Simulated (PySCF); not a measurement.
C2H7BeNSe. Atoms are numbered in the order given.

```xyz
12

Be    -0.2790    -0.0057     0.0000
N     -1.7811    -0.0022     0.0000
C     -2.5822     0.0025    -1.2099
C     -2.5822     0.0025     1.2099
H     -3.2431    -0.8847    -1.2651
H     -3.2295     0.8995    -1.2678
H     -1.9404    -0.0040    -2.1059
H     -3.2295     0.8995     1.2678
H     -3.2431    -0.8847     1.2651
H     -1.9404    -0.0040     2.1059
Se     1.7518    -0.0422     0.0000
H      1.8355     1.4236     0.0000
```

Coordinates come from a ωB97X-D3(BJ)/def2-SVP optimisation. The structure was generated by enumeration; whether it is a known compound was not checked. One conformer was computed; it need not be the lowest.

Method: PBE/def2-TZVP in PySCF.

ESP charges are fitted to the potential on shells at 1.4 to 2.0 van der Waals radii. Atomic charges (e):

```json
[
 {"atom": "Be1", "ESP fit": "0.29", "IAO": "1.44", "Mulliken": "0.01", "meta-Löwdin": "1.18"},
 {"atom": "N2", "ESP fit": "-0.01", "IAO": "-0.93", "Mulliken": "0.08", "meta-Löwdin": "-0.75"},
 {"atom": "C3", "ESP fit": "-0.51", "IAO": "-0.31", "Mulliken": "-0.33", "meta-Löwdin": "-0.24"},
 {"atom": "C4", "ESP fit": "-0.51", "IAO": "-0.31", "Mulliken": "-0.33", "meta-Löwdin": "-0.24"},
 {"atom": "H5", "ESP fit": "0.17", "IAO": "0.12", "Mulliken": "0.11", "meta-Löwdin": "0.10"},
 {"atom": "H6", "ESP fit": "0.15", "IAO": "0.12", "Mulliken": "0.11", "meta-Löwdin": "0.10"},
 {"atom": "H7", "ESP fit": "0.15", "IAO": "0.14", "Mulliken": "0.13", "meta-Löwdin": "0.11"},
 {"atom": "H8", "ESP fit": "0.15", "IAO": "0.12", "Mulliken": "0.11", "meta-Löwdin": "0.10"},
 {"atom": "H9", "ESP fit": "0.17", "IAO": "0.12", "Mulliken": "0.11", "meta-Löwdin": "0.10"},
 {"atom": "H10", "ESP fit": "0.15", "IAO": "0.14", "Mulliken": "0.13", "meta-Löwdin": "0.11"},
 {"atom": "Se11", "ESP fit": "-0.30", "IAO": "-0.72", "Mulliken": "-0.23", "meta-Löwdin": "-0.66"},
 {"atom": "H12", "ESP fit": "0.10", "IAO": "0.07", "Mulliken": "0.11", "meta-Löwdin": "0.08"}
]
```
